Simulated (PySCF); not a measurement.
The numbers are results of ωB97X-D3(BJ)/def2-TZVP // B3LYP-D3(BJ)/def2-TZVP in PySCF, not measurements. Gas-phase values, no solvent. One relaxed conformer stands for a flexible species; it need not be the lowest. Delta-SCF ions had no search for a lower state. Excitations are Tamm–Dancoff values on a coarser integration grid. The basis has no diffuse functions, so Rydberg states are missing or too high.

Reference species (SMILES): `B(C)(C)B` (neutral, multiplicity 1).

```
Quantity                                  Result
--------------------------------------  --------
S1–T1 gap (TDA)                          0.66 eV
vertical ionisation energy (Delta-SCF)  10.09 eV
HOMO–LUMO gap                           10.88 eV
S1 oscillator strength                     0.007
```

Changed species: `BBCC`.

Q: What does the change do to the S1–T1 gap (TDA), vertical ionisation energy (Delta-SCF), HOMO–LUMO gap and S1 oscillator strength?

A: the S1–T1 gap (TDA) goes up by 0.03 eV, to 0.69 eV; the vertical ionisation energy (Delta-SCF) goes up by 0.39 eV, to 10.48 eV; the HOMO–LUMO gap rises by 0.24 eV, to 11.12 eV; the S1 oscillator strength is nearly the same.
